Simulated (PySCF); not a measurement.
Computed IR spectrum (relative IR intensity) of a molecule C₃H₅BFNO. The structure is a stationary point at PBE-D3(BJ)/def2-SVP. Other conformers were not sampled. All values below come from PBE-D3(BJ)/def2-SVP (PySCF). Frequencies are harmonic and unscaled.

ν (cm⁻¹): 265 (vw), 505 (w), 546 (w), 580 (w), 635 (m), 688 (w), 771 (w), 828 (m), 898 (w), 1045 (m), 1142 (w), 1237 (m), 1285 (m), 1386 (w), 1403 (vw), 1435 (vw), 1514 (vs), 1645 (m), 2881 (m), 2993 (w), 3040 (w), 3098 (vw), 3715 (m) (against the strongest line: vs over 80 %, s over 45 %, m over 15 %, w over 4 %, vw less)

Question: Which structure fits?
A. CC1=NCB(F)O1
B. CN1C=COB1F
C. CN1C=C(F)B1O
D. CN1B(O)C=C1F

Answer: C, CN1C=C(F)B1O
